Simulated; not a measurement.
Values are calculated unless marked as measured or tabulated.
P, configuration [He] 2s2 2p5.5 3s2 3p3 3d0.5 (fractional occupations, a model configuration). Level of theory: Dirac Kohn-Sham, LDA (Slater exchange, Perdew-Wang correlation), spin-unpolarised, spherical densities, finite nucleus; open shells fill j = l - 1/2 first; Fermi nuclear charge, rms radius 3.1889 fm (a radial shooting solver on a logarithmic mesh with Libxc functionals).

X-ray form factor f0, the Fourier transform of the density (f0(0) = 15):

sin(theta)/lambda (1/angstrom)  f0 (electrons)
0.05                                    14.062
0.1                                     12.898
0.15                                    11.483
0.2                                     10.175
0.25                                     9.123
0.3                                      8.327
0.4                                      7.229
0.5                                      6.400
0.6                                      5.630
0.8                                      4.206
1                                        3.103
1.25                                     2.230
1.5                                      1.754
2                                        1.336

The calculation behind this took 0.1 s on one thread (processor not recorded).
